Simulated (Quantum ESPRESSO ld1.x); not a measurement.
Input (ld1.x (Quantum ESPRESSO 7.5)):

```
 &input
    zed=86.0,
    iswitch=1,
    rel=1,
    dft='PBESOL',
    config='[Hg] 6p5',
    prefix='ld1',
    max_out_wfc=37,
    file_charge='ld1.rho',
 /
```

Command: `OMP_NUM_THREADS=1 ld1.x < ld1.in > ld1.out`

Output (excerpt):

```
     Program LD1 v.7.5 starts

     --------------------------- All-electron run ----------------------------

     scalar relativistic calculation

     atomic number is 86.00
     dft =PBESOL   lsd =0 sic =0 latt =0  beta=0.20 tr2=1.0E-14
     Exchange-correlation= PBESOL
                           (   1   4  10   8   0   0   0)
     mesh =2133 r(mesh) =  99.64887 a.u. xmin = -8.00 dx = 0.00800
     1 Ry =  13.60569312 eV, c = 137.03599908

     n l     nl                  e(Ry)          e(Ha)          e(eV)
     1 0     1S 1( 2.00)     -7249.1275     -3624.5638    -98629.4044
     2 0     2S 1( 2.00)     -1320.6174      -660.3087    -17967.9145
     2 1     2P 1( 6.00)     -1119.5612      -559.7806    -15232.4058
     3 0     3S 1( 2.00)      -324.3919      -162.1960     -4413.5768
     3 1     3P 1( 6.00)      -267.5706      -133.7853     -3640.4839
     4 0     4S 1( 2.00)       -77.8354       -38.9177     -1059.0047
     4 1     4P 1( 6.00)       -59.2389       -29.6194      -805.9861
     3 2     3D 1(10.00)      -213.2398      -106.6199     -2901.2750
     5 0     5S 1( 2.00)       -15.5130        -7.7565      -211.0655
     5 1     5P 1( 6.00)       -10.0799        -5.0400      -137.1446
     4 2     4D 1(10.00)       -38.8500       -19.4250      -528.5815
     6 0     6S 1( 2.00)        -2.2680        -1.1340       -30.8583
     5 2     5D 1(10.00)        -4.0881        -2.0440       -55.6208
     4 3     4F 1(14.00)       -16.6222        -8.3111      -226.1565
     6 1     6P 1( 5.00)        -1.1749        -0.5874       -15.9849

     final scf error:  3.7E-15 reached in  30 iterations

     Etot =  -47100.224014 Ry,  -23550.112007 Ha, -640831.193956 eV

     Ekin =   54052.938611 Ry,   27026.469305 Ha,  735427.695135 eV
     Encl = -118170.804409 Ry,  -59085.402204 Ha,-1607795.700881 eV
     Eh   =   17844.107547 Ry,    8922.053773 Ha,  242781.451338 eV
     Exc  =    -826.465763 Ry,    -413.232881 Ha,  -11244.639548 eV
```

Run on one thread of a shared host, so times are rough (Intel(R) Xeon(R) Processor @ 2.60GHz): 0.71 s of CPU time, 0.77 s wall, 30 iterations on 2133 mesh points.
